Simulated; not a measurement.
Values are calculated unless marked as measured or tabulated.
Problem. Spin polarisation of the 5f10 shell in Cf2+. Start: [Rn] 5f(up 5, down 5); electrons of 5f are moved from spin down to spin up, other shells keep equal spins. Level of theory: scalar-relativistic Kohn-Sham, PBE, spin-polarised, spherical densities, finite nucleus; Fermi nuclear charge, rms radius of each element as measured or else 0.836 A^(1/3) + 0.57 fm (a radial shooting solver on a logarithmic mesh with Libxc functionals). Estimate the energy gained and the exchange splitting at a moment of 4 Bohr magnetons.

Solution. At moment 4 the spin-polarisation energy is -2.248 eV and the 5f exchange splitting 2.249 eV, that is 0.562 eV per Bohr magneton; E = -I m^2/4 would give I = 0.562 eV.

Of two timed runs behind this, the shorter needed 0.31 s of wall time and the longer 0.33 s, on one thread (processor not recorded).
